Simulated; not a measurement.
Reactions of `C[O][Ge]([F])([Cl])[SeH]`.

Gas-phase electronic energies from the program, PBE0-D4/def2-TZVP geometries. CCSD(T)/CBS is the MP2 limit (def2-TZVPP, def2-QZVPP) plus CCSD(T) − MP2 in def2-TZVPP, frozen cores. This one scheme is used for every species, atoms too. Open shells (•) are unrestricted, without spin–orbit coupling. Spin–orbit coupling would lower the free atoms: a little for C, Cl, F, O; clearly for Ge, Se. Elements past krypton have def2 core potentials. Bonds to Ge, In, Se are less sure, by a few kJ/mol each and by 10 to 20 or more in all where they break to atoms, as the def2 sets lack core-valence functions. Scalar relativity is left out up to krypton. One conformer a species, not always the lowest.

```json
{"reaction": "`C[O][Ge]([F])([Cl])[SeH]` + `[OH][Al]([OH])[SH]` → `C[O][Ge]([F])([SH])[Cl]` + `[OH][Al]([OH])[SeH]`", "CCSD(T)/CBS(def2) (kJ/mol)": "?"}
{"reaction": "`C[O][Ge]([F])([Cl])[SeH]` + `[F][In]([F])[SH]` → `[F][In]([F])[SeH]` + `C[O][Ge]([F])([SH])[Cl]`", "CCSD(T)/CBS(def2) (kJ/mol)": "?"}
{"reaction": "`C[O][Ge]([F])([Cl])[SeH]` → C• + Cl• + F• + Ge• + 4 H• + O• + Se•", "CCSD(T)/CBS(def2) (kJ/mol)": "3457"}
{"reaction": "`C[O][Ge]([F])([Cl])[SeH]` + `[SiH3]N[SiH3]` → `[SiH3]N[SiH2][SeH]` + `C[O][GeH]([F])[Cl]`", "CCSD(T)/CBS(def2) (kJ/mol)": "-9"}
{"reaction": "`C[O][Ge]([F])([Cl])[SeH]` + `N=CCl` → `N=C(Cl)[SeH]` + `C[O][GeH]([F])[Cl]`", "CCSD(T)/CBS(def2) (kJ/mol)": "101"}
{"reaction": "`C[O][Ge]([F])([Cl])[SeH]` + H–F → `[F][Ge]([F])([Cl])[SeH]` + CH₃OH", "CCSD(T)/CBS(def2) (kJ/mol)": "-9"}
{"reaction": "`C[O][Ge]([F])([Cl])[SeH]` + H₂ → `C[O][GeH]([F])[SeH]` + HCl", "CCSD(T)/CBS(def2) (kJ/mol)": "56"}
{"reaction": "`C[O][Ge]([F])([Cl])[SeH]` + propene → `C=C(C)[SeH]` + `C[O][GeH]([F])[Cl]`", "CCSD(T)/CBS(def2) (kJ/mol)": "99"}
{"reaction": "`C[O][Ge]([F])([Cl])[SeH]` + `N=C=C(O)F` → `N=C=C(F)[SeH]` + `C[O][Ge]([OH])([F])[Cl]`", "CCSD(T)/CBS(def2) (kJ/mol)": "-15"}
{"reaction": "`C[O][Ge]([F])([Cl])[SeH]` + `N=C[SiH3]` → `N=C[SiH2][SeH]` + `C[O][GeH]([F])[Cl]`", "CCSD(T)/CBS(def2) (kJ/mol)": "?"}
```

Question: Fill in the missing values. (Estimate.)

Answer: Computed: `C[O][Ge]([F])([Cl])[SeH]` + `[OH][Al]([OH])[SH]` → `C[O][Ge]([F])([SH])[Cl]` + `[OH][Al]([OH])[SeH]`: +4.9 kJ/mol; `C[O][Ge]([F])([Cl])[SeH]` + `[F][In]([F])[SH]` → `[F][In]([F])[SeH]` + `C[O][Ge]([F])([SH])[Cl]`: -13.4 kJ/mol; `C[O][Ge]([F])([Cl])[SeH]` + `N=C[SiH3]` → `N=C[SiH2][SeH]` + `C[O][GeH]([F])[Cl]`: -2.4 kJ/mol.

Largest T1 diagnostic: 0.016, for `[F][In]([F])[SH]`.

Wall-clock times of runs on species here (2 to 11 atoms): PBE0-D4/def2-TZVPP single point (24 runs), 0.05 to 7.5 s each on 2 to 4 threads, plus one NVIDIA H100 GPU for 2 of the runs; MP2/def2-QZVPP single point (16 runs), 4.8 to 27 s each on 2 to 4 threads, plus one NVIDIA H100 GPU for 4 of the runs; CCSD(T)/def2-TZVPP single point (24 runs), 0.1 s to 4.2 min each on 2 to 4 threads, plus one NVIDIA H100 GPU for 7 of the runs; PBE0-D4/def2-TZVP vibrational analysis (15 runs), 0.15 s to 2.8 min each on 2 to 4 threads. They ran on various AMD EPYC, Arm Neoverse and Intel Xeon processors (where recorded). Some hosts and some GPUs were shared, so the times are rough. The program was a development build.
